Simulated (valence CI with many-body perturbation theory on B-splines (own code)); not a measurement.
E1 transitions of Fm18+

Computed by valence CI with perturbative core correlation (CI+MBPT): four valence electrons over a frozen Dirac-Fock core [Xe] 4f14 5d10, radial functions for each j: 7 s, 7 p, 7 d, 7 f, 4 g, 2 h, with the one-electron correlation potential Σ1, the two-electron term Σ2, the three-electron term Σ3, Breit, model QED; selected CI, second order for the rest, scaled by the run's own slope (own B-spline code, finite nucleus).

No measured spectrum was set against this ion. As an estimate, terms of the open shell hold to a few per cent of their energy, and close levels can change places; configurations with another count of f electrons can be misplaced by thousands of cm⁻¹.

Lines 101 to 150 of 473 in falling wavelength, among levels below 474690 cm⁻¹, chosen from the strongest by gf and those to the six lowest levels. Wavelengths and rates use the calculated energies, so an error of 2000 cm⁻¹ moves a line at 444.0 Å by 0.89 % and its rate by three times that or more. Electric multipoles are in the length gauge, E1 and E2 with the static RPA response of the core. Weak lines are less certain than strong ones. Lines between different terms over intervals too small for the method are left out, as are lines whose strength nearly cancels. Where a level lies close to another of its J and parity, the split of strength between their lines is uncertain. The highest levels of a list are the least certain.

Levels are named by their leading jj configuration (3d3/2^4 stands for four electrons in 3d with j = 3/2), which in mixed levels can hold well under half, so a name can repeat and another be missing. Letters in brackets count levels of one name in rising energy.

| λ vac (Å) | Upper | Lower | A (s⁻¹) | log gf | Branch % |
| --- | --- | --- | --- | --- | --- |
| 444.0 | (5f5/2 5f7/2 6s 6p1/2) J=5 [c] | (5f7/2^2 6s^2) J=4 | 5.38e+07 | -1.76 | 2.0 |
| 443.7 | (5f5/2^2 6s 6p1/2) J=3 [b] | (5f5/2 5f7/2 6s^2) J=3 | 5.15e+07 | -1.97 | 3.4 |
| 443.6 | (5f5/2^2 6s 6p1/2) J=4 [b] | (5f5/2^2 6s^2) J=4 | 1.76e+08 | -1.33 | 94.0 |
| 442.6 | (5f5/2^2 6s 6p1/2) J=3 [b] | (5f5/2 5f7/2 6s^2) J=4 | 4.15e+07 | -2.07 | 2.7 |
| 442.4 | (5f7/2^2 6s 6p1/2) J=4 [b] | (5f7/2 6s^2 6p1/2) J=4 | 4.14e+07 | -1.96 | 1.5 |
| 442.1 | (5f5/2 5f7/2^2 6s) J=1 [c] | (5f5/2^2 6s^2) J=0 | 3.40e+07 | -2.52 | 2.9 |
| 441.7 | (5f5/2^2 5f7/2^2) J=4 [d] | (5f5/2^2 5f7/2 6s) J=3 [d] | 3.51e+07 | -2.03 | 5.0 |
| 441.5 | (5f5/2 5f7/2 6s 6p1/2) J=1 [b] | (5f7/2^2 6s^2) J=2 | 1.43e+08 | -1.90 | 4.0 |
| 441.2 | (5f5/2 5f7/2^2 6s) J=5 [d] | (5f5/2 5f7/2 6s^2) J=4 | 2.19e+07 | -2.15 | 57.2 |
| 441.2 | (5f5/2^2 5f7/2^2) J=7 [c] | (5f5/2 5f7/2^2 6s) J=6 [a] | 4.13e+07 | -1.74 | 22.4 |
| 441.0 | (5f5/2 5f7/2^2 6s) J=4 [b] | (5f5/2 5f7/2 6s^2) J=3 | 1.48e+07 | -2.41 | 42.9 |
| 440.7 | (5f5/2 5f7/2 6s 6p1/2) J=3 [c] | (5f7/2^2 6s^2) J=4 | 1.20e+08 | -1.61 | 3.8 |
| 440.6 | (5f5/2^3 6p1/2) J=5 | (5f5/2^2 5f7/2 6s) J=5 [a] | 3.26e+08 | -0.98 | 4.8 |
| 440.4 | (5f7/2^2 6s 6p1/2) J=1 [b] | (6s^2 6p1/2^2) J=0 | 3.24e+08 | -1.55 | 8.6 |
| 440.4 | (5f5/2 6s 6p1/2^2) J=3 | (5f7/2 6s^2 6p1/2) J=4 | 8.09e+07 | -1.78 | 3.0 |
| 439.9 | (5f5/2 5f7/2 6s 6p1/2) J=1 [a] | (5f5/2 5f7/2 6s^2) J=1 | 1.82e+08 | -1.80 | 26.9 |
| 439.9 | (5f5/2^2 5f7/2^2) J=4 [c] | (5f5/2 5f7/2^2 6s) J=5 [a] | 3.78e+07 | -2.01 | 14.7 |
| 439.7 | (5f5/2 5f7/2 6s 6p1/2) J=5 [a] | (5f5/2 5f7/2 6s^2) J=4 | 1.15e+08 | -1.44 | 18.8 |
| 439.6 | (5f5/2^2 5f7/2 6s) J=2 [c] | (5f5/2^2 6s^2) J=2 | 6.71e+07 | -2.01 | 56.0 |
| 439.5 | (5f5/2 5f7/2^2 6s) J=6 [b] | (5f5/2 5f7/2 6s^2) J=5 | 2.96e+07 | -1.95 | 69.3 |
| 439.3 | (5f7/2^3 6s) J=3 [a] | (5f5/2 6s^2 6p1/2) J=2 | 9.00e+07 | -1.74 | 8.7 |
| 438.8 | (5f5/2^2 5f7/2 6s) J=1 [b] | (5f5/2^2 6s^2) J=2 | 1.14e+07 | -3.01 | 25.0 |
| 438.2 | (5f5/2^2 5f7/2^2) J=3 [d] | (5f5/2^2 5f7/2 6s) J=3 [d] | 5.46e+07 | -1.96 | 1.6 |
| 437.1 | (5f5/2^2 5f7/2 6s) J=4 [b] | (5f5/2^2 6s^2) J=4 | 1.98e+07 | -2.29 | 57.8 |
| 435.8 | (5f5/2^2 6s 6p1/2) J=2 [a] | (5f5/2^2 6s^2) J=2 | 2.36e+08 | -1.47 | 93.7 |
| 435.4 | (5f5/2^2 6s 6p1/2) J=2 [b] | (5f5/2 5f7/2 6s^2) J=3 | 2.27e+08 | -1.49 | 12.6 |
| 434.8 | (5f5/2^2 5f7/2^2) J=4 [a] | (5f5/2^2 5f7/2 6s) J=5 [b] | 1.49e+08 | -1.42 | 5.9 |
| 434.5 | (5f5/2^2 6s 6p1/2) J=4 [c] | (5f5/2 5f7/2 6s^2) J=5 | 1.07e+08 | -1.56 | 8.3 |
| 434.1 | (5f5/2 5f7/2 6s 6p1/2) J=4 [a] | (5f5/2 5f7/2 6s^2) J=3 | 2.41e+08 | -1.21 | 48.7 |
| 434.1 | (5f5/2 5f7/2^2 6s) J=3 [b] | (5f5/2 5f7/2 6s^2) J=4 | 3.80e+07 | -2.12 | 45.1 |
| 433.8 | (5f5/2^3 6p1/2) J=1 | (5f5/2^2 5f7/2 6s) J=2 [c] | 2.63e+08 | -1.65 | 3.5 |
| 433.8 | (5f5/2^2 6s 6p1/2) J=4 [d] | (5f5/2 5f7/2 6s^2) J=5 | 4.12e+07 | -1.98 | 3.2 |
| 433.7 | (5f5/2^3 5f7/2) J=6 [b] | (5f5/2^2 5f7/2 6s) J=6 [b] | 6.89e+07 | -1.60 | 3.0 |
| 433.0 | (5f5/2 5f7/2 6s 6p1/2) J=4 [a] | (5f5/2 5f7/2 6s^2) J=4 | 7.82e+06 | -2.70 | 1.6 |
| 432.9 | (5f5/2^2 5f7/2^2) J=2 [c] | (5f5/2^2 5f7/2 6s) J=2 [b] | 9.82e+07 | -1.86 | 3.4 |
| 432.7 | (5f7/2^2 6s 6p1/2) J=4 [b] | (5f7/2 6s^2 6p1/2) J=3 | 5.20e+07 | -1.88 | 1.8 |
| 432.6 | (5f5/2^2 5f7/2 6p1/2) J=4 | (5f5/2 5f7/2^2 6s) J=5 [b] | 4.49e+07 | -1.94 | 1.4 |
| 432.0 | (5f5/2^2 5f7/2^2) J=4 [b] | (5f5/2^2 5f7/2 6s) J=5 [b] | 2.58e+08 | -1.19 | 11.2 |
| 432.0 | (5f7/2^3 6s) J=4 [b] | (5f7/2 6s^2 6p1/2) J=4 | 1.51e+08 | -1.42 | 21.4 |
| 431.7 | (5f5/2^3 5f7/2) J=2 [a] | (5f5/2^3 6s) J=1 | 9.98e+07 | -1.86 | 41.8 |
| 431.5 | (5f5/2 5f7/2^2 6s) J=3 [f] | (5f5/2 6s^2 6p1/2) J=2 | 8.42e+07 | -1.78 | 14.7 |
| 431.3 | (5f5/2 5f7/2^2 6s) J=6 [c] | (5f5/2 5f7/2 6s^2) J=5 | 2.19e+08 | -1.10 | 96.7 |
| 431.0 | (5f5/2^2 5f7/2^2) J=3 [b] | (5f5/2^2 6s 6p1/2) J=4 [b] | 7.25e+07 | -1.85 | 17.6 |
| 430.8 | (5f5/2 6s 6p1/2^2) J=3 | (5f7/2 6s^2 6p1/2) J=3 | 6.93e+07 | -1.87 | 2.5 |
| 430.8 | (5f5/2^2 5f7/2 6s) J=4 [d] | (5f7/2^2 6s^2) J=4 | 1.38e+08 | -1.46 | 18.5 |
| 430.3 | (5f5/2^3 6p1/2) J=4 | (5f5/2^2 5f7/2 6s) J=5 [b] | 3.95e+07 | -2.01 | 1.0 |
| 429.9 | (5f7/2^3 6s) J=5 [b] | (5f7/2^2 6s^2) J=6 | 5.60e+07 | -1.77 | 13.9 |
| 429.7 | (5f5/2^2 5f7/2^2) J=7 [c] | (5f5/2^2 5f7/2 6s) J=7 [b] | 2.31e+07 | -2.02 | 12.5 |
| 429.2 | (5f5/2 5f7/2 6s 6p1/2) J=5 [a] | (5f5/2 5f7/2 6s^2) J=5 | 9.72e+07 | -1.53 | 15.9 |
| 429.1 | (5f5/2 5f7/2^2 6s) J=5 [e] | (5f5/2 5f7/2 6s^2) J=4 | 1.87e+08 | -1.25 | 42.9 |

(1) How does gf follow from A for the line at 439.5 Å?

## Answers

(1) gf = 1.4992 × (2J+1)_upper × A / σ², with σ = 227524 cm⁻¹ and 2J+1 = 13: gf = 0.0111.

Timing: the run behind this took 7.6 min on one thread of Intel Xeon at 2.3 GHz. The host was shared with other jobs.
